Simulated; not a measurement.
Reactions of ClFH4SiSn (`[F][SnH]([SiH3])[Cl]`).

Isolated molecules relaxed with PBE0-D4/def2-TZVP; ΔE leaves out vibrations. CBS: MP2 limit from def2 TZ/QZ plus the TZ coupled-cluster correction, frozen cores. This one scheme is used for every species. Double bonds are as drawn, so ΔE can hold a change between cis and trans. DFT in def2-TZVPP. def2 core potentials past Kr. For As, Br, Ge, Sn outer-core shells are correlated without core-valence functions, which leaves a few kJ/mol of doubt a bond. Scalar relativity is left out up to krypton. Each species was taken in one conformer, which may not be the lowest.

| reaction | CCSD/CBS(def2) (kJ/mol) | B2PLYP (kJ/mol) | CCSD(T)/CBS(def2) (kJ/mol) |
| --- | --- | --- | --- |
| `[F][SnH]([SiH3])[Cl]` + `FC(F)(F)[O][GeH2][Cl]` → `[F][SnH]([Cl])[O]C(F)(F)F` + `[SiH3][GeH2][Cl]` | 23 | 28 | 21 |
| `[F][SnH]([SiH3])[Cl]` + `Cl[SiH]1O[SiH2]1` → `[F][SnH]([Cl])[Cl]` + `[SiH3][SiH]1O[SiH2]1` | 49 | 50 | 47 |
| `[F][SnH]([SiH3])[Cl]` + `[SiH3]O[SiH2]Br` → `[F][SnH]([Cl])[Br]` + `[SiH3]O[SiH2][SiH3]` | 48 | 48 | 47 |
| `[F][SnH]([SiH3])[Cl]` + `N[AsH]S` → `N[AsH][SiH3]` + `[F][SnH]([SH])[Cl]` | -23 | -18 | -23 |
| `[F][SnH]([SiH3])[Cl]` + `[NH2][SnH]([F])[Cl]` → `[F][Sn]([SiH3])([Cl])[Cl]` + `[NH2][SnH2][F]` | -1 | -4 | -2 |
| `[F][SnH]([SiH3])[Cl]` + HCl → `[F][SnH]([Cl])[Cl]` + SiH₄ | -52 | -54 | -52 |
| `[F][SnH]([SiH3])[Cl]` + `F/C=C/C(F)=C\F` → `[F][Sn]([F])([SiH3])[Cl]` + `C=C/C(F)=C\F` | -147 | -142 | -148 |
| `[F][SnH]([SiH3])[Cl]` + H₂S → `[F][SnH]([SH])[Cl]` + SiH₄ | -29 | -32 | -31 |
| `[F][SnH]([SiH3])[Cl]` + `C[SiH2][Al]([CH3])[Cl]` → `[CH3][SnH]([SiH3])[Cl]` + `C[SiH2][Al]([F])[Cl]` | -122 | -117 | -121 |
| `[F][SnH]([SiH3])[Cl]` + `F[CH]([GeH3])Br` → `F[CH]([SiH3])[GeH3]` + `[F][SnH]([Cl])[Br]` | -105 | -98 | -103 |

Largest T1 diagnostic: 0.015, for `[SiH3][SiH]1O[SiH2]1`.

Wall times of runs on species here (2 to 13 atoms): PBE0-D4/def2-TZVPP single point (27 runs), 0.2 to 6.5 s each on 2 to 4 threads, plus one NVIDIA H100 GPU for 2 of the runs; PBE0-D4/def2-TZVP vibrational analysis (20 runs), 1.5 s to 3.4 min each on 2 to 4 threads, plus one NVIDIA H100 GPU for one of the runs. They ran on various AMD EPYC, Arm Neoverse and Intel Xeon processors (where recorded). Some hosts and some GPUs were shared, and the program was a development build.
